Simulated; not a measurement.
Results of a calculation; reference values are marked as such.
All-electron atom: Db3+ in [Rn] 5f14 6d2.

Code: a radial shooting solver on a logarithmic mesh with Libxc functionals. Model: scalar-relativistic Kohn-Sham, r2SCAN, spin-polarised, spherical densities, finite nucleus; open shells are filled with parallel spins first (spin-orbit coupling, left out, can overturn this in heavy ions); meta-GGA in the generalised Kohn-Sham scheme; Fermi nuclear charge, rms radius 5.96 fm (estimated from 0.836 A^(1/3) + 0.57 fm).

Energy parts (eV):
total: -1073527.15
kinetic: 1351310.75
electron-nucleus: -2796204.86
Hartree: 387762.56
exchange-correlation: -16395.61

Orbitals (lengths in bohr, moments of r in powers of bohr; <r^-3> diverges for s and p1/2; r(90%) holds 90 % of the orbital's charge):
| orbital | occ. | eigenvalue (eV) | <r^-3> | <1/r> | r(90%) |
|---|---|---|---|---|---|
| 1s up | 1 | -161822.5 | - | 159.7 | 0.0208 |
| 1s down | 1 | -161822.5 | - | 159.7 | 0.0208 |
| 2s up | 1 | -32000.84 | - | 37.75 | 0.0730 |
| 2s down | 1 | -32000.77 | - | 37.75 | 0.0730 |
| 2p up | 3 | -25082.97 | 85420 | 28.73 | 0.0743 |
| 2p down | 3 | -25082.91 | 85420 | 28.73 | 0.0743 |
| 3s up | 1 | -8449.266 | - | 13.68 | 0.177 |
| 3s down | 1 | -8449.270 | - | 13.68 | 0.177 |
| 3p up | 3 | -6578.636 | 21900 | 11.21 | 0.192 |
| 3p down | 3 | -6578.639 | 21900 | 11.21 | 0.192 |
| 3d up | 5 | -5278.477 | 2101 | 10.19 | 0.181 |
| 3d down | 5 | -5278.448 | 2101 | 10.19 | 0.181 |
| 4s up | 1 | -2345.985 | - | 5.989 | 0.367 |
| 4s down | 1 | -2345.951 | - | 5.989 | 0.367 |
| 4p up | 3 | -1737.374 | 6172 | 5.047 | 0.408 |
| 4p down | 3 | -1737.351 | 6171 | 5.047 | 0.408 |
| 4d up | 5 | -1239.453 | 553.7 | 4.535 | 0.431 |
| 4d down | 5 | -1239.418 | 553.7 | 4.535 | 0.431 |
| 4f up | 7 | -753.3189 | 128.7 | 4.185 | 0.428 |
| 4f down | 7 | -753.2849 | 128.7 | 4.185 | 0.428 |
| 5s up | 1 | -583.9409 | - | 2.786 | 0.728 |
| 5s down | 1 | -583.8214 | - | 2.786 | 0.728 |
| 5p up | 3 | -387.1592 | 1638 | 2.337 | 0.837 |
| 5p down | 3 | -387.0755 | 1638 | 2.337 | 0.837 |
| 5d up | 5 | -211.8947 | 126.6 | 1.980 | 0.977 |
| 5d down | 5 | -211.8408 | 126.5 | 1.979 | 0.977 |
| 5f up | 7 | -51.1832 | 18.06 | 1.467 | 1.40 |
| 5f down | 7 | -50.9018 | 18.24 | 1.474 | 1.38 |
| 6s up | 1 | -112.7165 | - | 1.203 | 1.58 |
| 6s down | 1 | -112.2290 | - | 1.210 | 1.57 |
| 6p up | 3 | -65.3326 | 266.4 | 0.9230 | 2.02 |
| 6p down | 3 | -64.0489 | 275.5 | 0.9350 | 1.99 |
| 6d up | 2 | -27.9329 | 11.03 | 0.6174 | 3.03 |
| 6d down | 0 | -25.6645 | 11.56 | 0.6250 | 3.04 |

The highest occupied level is 6d up at -27.933 eV. The density falls to 0.001 e/bohr^3 at r = 3.57 bohr. The spin density at the nucleus is -79.74 e/bohr^3 (1s 0.11, 2s -4.74, 3s 2.49, 4s 4.31, 5s 1.21, 6s -83.13). For comparison, the ionisation energy in NIST's Atomic Spectra Database is 33 eV (theoretical). In exact Kohn-Sham theory the highest level is minus the ionisation energy, but local and semilocal functionals leave it too shallow, through self-interaction and a potential that decays too fast; potentials with the right tail come closer. The electron density at the nucleus is 2.136e+07 e/bohr^3 (large components only). Summed over all electrons, <r^2> = 50.05 bohr^2, which gives a Langevin (diamagnetic) susceptibility term of -39.6 x 10^-6 cm^3/mol. Spin moment in Bohr magnetons: 2.

The run behind this needed 0.37 s on one thread (processor not recorded).
